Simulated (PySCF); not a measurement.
C$_{3}$H$_{7}$O (SMILES [CH2]COC), doublet, geometry from GFN2-xTB.

PySCF was given this input:
```python
from pyscf import gto, scf, dft

mol = gto.M(
    atom='''
C     1.420455   -0.077975    0.800823
C     0.622539   -0.576727   -0.332575
O    -0.404656    0.293611   -0.752418
C    -1.462102    0.392060    0.168175
H     2.097199   -0.737336    1.305737
H     1.437752    0.970007    1.023880
H     1.254610   -0.703777   -1.229873
H     0.205947   -1.575344   -0.099359
H    -1.117641    0.759922    1.141038
H    -2.176905    1.094733   -0.255030
H    -1.949064   -0.581236    0.314408
''',
    basis='def2-svp',
    charge=0,
    spin=1,
    verbose=4,
)

mf = dft.UKS(mol)
mf.xc = 'b3lyp'
mf.kernel()
```

Task: What does this run give for the HOMO energy, number of basis functions?

Result: 
```
Item                         Result
-------------------------  --------
HOMO energy                -5.78 eV
number of basis functions        91
```

These values belong to the state on which the SCF converged, which isn't shown to be the lowest.

Task: Roughly what does it cost on one core?

Result: roughly 12 core-seconds.
